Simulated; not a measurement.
The first iterations of a band of FH + GaH3 (6 atoms, charge 0, multiplicity 1).

Method: RKS B3LYP-D4/def2-SVP.

```
movable images  : 9
climbing image  : yes
spring          : 5.0 eV/Å²
optimiser       : quadratic models (default)
start path      : through a guess of the saddle point
force threshold : 0.05 eV/Å
iteration limit : 60
end points      : relaxed
```

First end point:

```xyz
6
Properties=species:S:1:pos:R:3
Ga 0.003 0.142 0.040
H 0.003 0.550 1.577
H 1.371 0.133 -0.733
H -1.373 0.064 -0.715
F 0.062 -2.006 0.837
H 0.062 -1.795 1.746
```

Last end point:

```xyz
6
Properties=species:S:1:pos:R:3
Ga 0.016 -0.479 -0.400
H 0.015 0.136 2.174
H 1.426 0.158 -0.613
H -1.426 0.088 -0.590
F 0.062 -2.190 0.050
H 0.035 -0.625 2.131
```

| iteration | highest image above the first end (eV) | largest band force component (eV/Å) |
| --- | --- | --- |
| 1 | 1.136 | 4.179 |
| 2 | 0.629 | 2.981 |
| 3 | 0.495 | 4.769 |

Question: Does the band converge within its limit, and where does its top end?

Answer: The run converged. It ended after 9 iterations with the highest image 0.334 eV above the first end. A vibrational analysis at the climbing image gives one clearly imaginary mode, 1001i cm⁻¹: a first-order saddle point. The orbitals stay closed-shell, which can raise the energy where a bond breaks towards radicals; this wasn't checked here.

The run took 2.6 min on 1 thread of Arm Neoverse V1, with other jobs on the host, peak memory 0.12 GiB.
